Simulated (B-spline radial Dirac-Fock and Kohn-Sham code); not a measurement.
# X-ray scattering factor of Th³¹⁺

System: thorium as Th³¹⁺ in the configuration [Kr] 4d10 4f13.

Method: relativistic Hartree-Fock (Dirac-Fock) wave functions, averaged over the configuration. Computed with an atomic code on a B-spline grid. f₀ is the Fourier transform of the spherical electron density, S the Waller-Hartree incoherent function, and s = sin θ/λ. The electron scattering factor follows from the Mott-Bethe formula f_e = 0.023934 Å⁻¹·(Z − f₀)/s².

```tsv
s (Å⁻¹)	f₀	S	f_e (Å)
0	59.000	0.000	–
0.05	58.911	0.063	297.638
0.1	58.643	0.252	75.049
0.15	58.202	0.563	33.824
0.2	57.593	0.990	19.391
0.25	56.823	1.524	12.705
0.3	55.903	2.158	9.068
0.35	54.844	2.879	6.869
0.4	53.660	3.676	5.436
0.45	52.364	4.537	4.448
0.5	50.972	5.450	3.736
0.6	47.962	7.386	2.795
0.7	44.756	9.399	2.210
0.8	41.474	11.420	1.815
0.9	38.225	13.402	1.530
1	35.098	15.314	1.314
1.1	32.164	17.139	1.144
1.2	29.470	18.873	1.006
1.4	24.898	22.085	0.795
1.6	21.408	25.008	0.641
1.8	18.852	27.701	0.526
2	17.001	30.194	0.437
2.5	14.066	35.575	0.291
3	11.947	39.718	0.208
3.5	10.010	42.817	0.156
4	8.324	45.185	0.122
5	6.078	48.621	0.080
6	4.985	51.011	0.057
```

f₀ starts at the number of electrons, 59, and has fallen to half at s ≈ 1.20 Å⁻¹. The sum of ⟨r²⟩ over the electrons is 4.859 bohr². For an ion f_e diverges as s goes to zero, because of the net charge.
